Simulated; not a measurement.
All-electron atom: neutral roentgenium in [Rn] 5f14 6d10 7s1 (a chosen configuration; the ground configuration is not known). Method: scalar-relativistic Kohn-Sham, LDA (Slater exchange, Perdew-Wang correlation), spin-polarised, spherical densities, point nucleus; open shells are filled with parallel spins first (spin-orbit coupling, left out, can overturn this in heavy ions); computed with a radial shooting solver on a logarithmic mesh with Libxc functionals.

X-ray form factor f0, the Fourier transform of the density (f0(0) = 111):

| sin(theta)/lambda (1/angstrom) | f0 (electrons) |
|---|---|
| 0.05 | 109.605 |
| 0.1 | 105.883 |
| 0.15 | 100.833 |
| 0.2 | 95.349 |
| 0.25 | 89.957 |
| 0.3 | 84.881 |
| 0.4 | 75.871 |
| 0.5 | 68.265 |
| 0.6 | 61.823 |
| 0.8 | 51.627 |
| 1 | 44.109 |
| 1.25 | 37.305 |
| 1.5 | 32.249 |
| 2 | 24.464 |

The calculation behind this took 0.48 s on one thread (processor not recorded).
